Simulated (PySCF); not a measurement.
Members of one series of related molecules.

All values: CAM-B3LYP/def2-SVPD (PySCF) at GFN2-xTB geometries, gas phase, one conformer each. Core orbitals are frozen in the response; Δα² is half the sum of the squared differences of the principal polarisabilities.

Question: Rank by mean static polarisability, highest first.
A. `N1[Si@H](N)COC[SiH2]1`
B. `N[Si@@H]1N[SiH2]CO[SiH2]1`
C. `C1OC[SiH2]N[SiH2]1`

Answer: B (15.41 Å³), A (13.40 Å³), C (12.36 Å³).

Question: Rank by HOMO energy, highest first.
A. `N[Si@@H]1COC[SiH2]N1`
B. `N[Si@H]1CO[SiH2][SiH2]N1`
C. `N[Si@@H]1N[SiH2]CO[SiH2]1`
D. `[SiH2]1COC[SiH2]N1`

Answer: A (-7.89 eV), D (-8.03 eV), B (-8.25 eV), C (-8.45 eV).

All values together:

```
                   SMILES                          change      formula  μ (D)  HOMO (eV)  LUMO (eV)  α (Å³)  Δα (Å³)  electrons  α per electron (Å³)
     N[Si@@H]1COC[SiH2]N1                          parent  C2H10N2OSi2   2.18      -7.89       0.99   13.40     2.62         72                0.186
N[Si@@H]1N[SiH2]CO[SiH2]1                C replaced by Si   CH10N2OSi3   2.21      -8.45       0.28   15.41     2.71         80                0.193
 N[Si@H]1CO[SiH2][SiH2]N1                C replaced by Si   CH10N2OSi3   2.34      -8.25       0.26   15.44     3.07         80                0.193
       C1OC[SiH2]N[SiH2]1  terminal N group replaced by H    C2H9NOSi2   1.34      -8.03       0.86   12.36     2.57         64                0.193
```

Conformers: `[NH2:1][Si@@H:2]1[CH2:3][O:4][CH2:5][SiH2:6][NH:7]1` with H–N1–Si2–C3 -55° and 169°, N1–Si2–C3–O4 -154°, Si2–C3–O4–C5 71°, C3–O4–C5–Si6 -75°, O4–C5–Si6–N7 45°; `[NH2:1][Si@@H:2]1[NH:3][SiH2:4][CH2:5][O:6][SiH2:7]1` with H–N1–Si2–N3 169° and -53°, N1–Si2–N3–Si4 -128°, Si2–N3–Si4–C5 -17°, N3–Si4–C5–O6 55°, Si4–C5–O6–Si7 -67°; `[NH2:1][Si@H:2]1[CH2:3][O:4][SiH2:5][SiH2:6][NH:7]1` with H–N1–Si2–C3 -174° and 51°, N1–Si2–C3–O4 165°, Si2–C3–O4–Si5 -61°, C3–O4–Si5–Si6 44°, O4–Si5–Si6–N7 -19°; `[CH2:1]1[O:2][CH2:3][SiH2:4][NH:5][SiH2:6]1` with Si6–C1–O2–C3 73°, C1–O2–C3–Si4 -74°, O2–C3–Si4–N5 43°, C3–Si4–N5–Si6 -23°.

Question: Give the shifts from the parent, `N[Si@@H]1COC[SiH2]N1`.

Answer: 
```
                   SMILES  change in μ (D)  change in HOMO (eV)  change in LUMO (eV)  change in mean α (Å³)
N[Si@@H]1N[SiH2]CO[SiH2]1            +0.03                -0.56                -0.71                  +2.01
 N[Si@H]1CO[SiH2][SiH2]N1            +0.16                -0.36                -0.73                  +2.04
       C1OC[SiH2]N[SiH2]1            -0.84                -0.14                -0.13                  -1.04
```

Timing: 4 timed runs behind this (TDDFT CAM-B3LYP/def2-SVPD; inputs of 15 to 17 atoms) needed 66 s to 1.8 min of wall time each, on one thread of Arm Neoverse N1. The hosts were shared, so the times are rough.
